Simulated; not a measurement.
The gradient vanishes at this geometry of [Al(Me)2H]+ (point group C2v).

```xyz
10

Al     0.8112    -0.2032    -0.5307
C     -0.4929    -1.4529     0.4304
H      0.0409    -2.3840     0.1629
H     -1.4816    -1.3550    -0.0313
H     -0.4897    -1.2272     1.5022
C     -0.0575     1.5910    -0.0684
H      0.6903     2.2072    -0.6018
H     -0.0544     1.7242     1.0188
H     -1.0607     1.6241    -0.5075
H      2.0945    -0.5244    -1.3745
```
Charge +1, spin multiplicity 2.

Problem. Minimum or saddle, according to PBE/def2-TZVP, unrestricted?

Solution. Saddle of order 2, 80i, 58i cm⁻¹. Harmonic wavenumbers (cm⁻¹): 80i, 58i, 160, 213, 339, 463, 469, 592, 610, 618, 636, 956, 1122, 1304, 1308, 1365, 1377, 1990, 2936, 2941, 3084, 3086, 3132, 3133. The lowest imaginary mode moves mainly H9, H8, H5, H4, H7. Stepping along it and relaxing lowers the energy by 0.31 kcal/mol: the bonds are kept (that point against this one: sorted bond angles differing by up to 9°; C–Al–C–H torsions 13/14/109/110/134/135° against 61/62/63/179/180°), and the point group is then C2 (minimum). At the final point <S²> = 0.76.
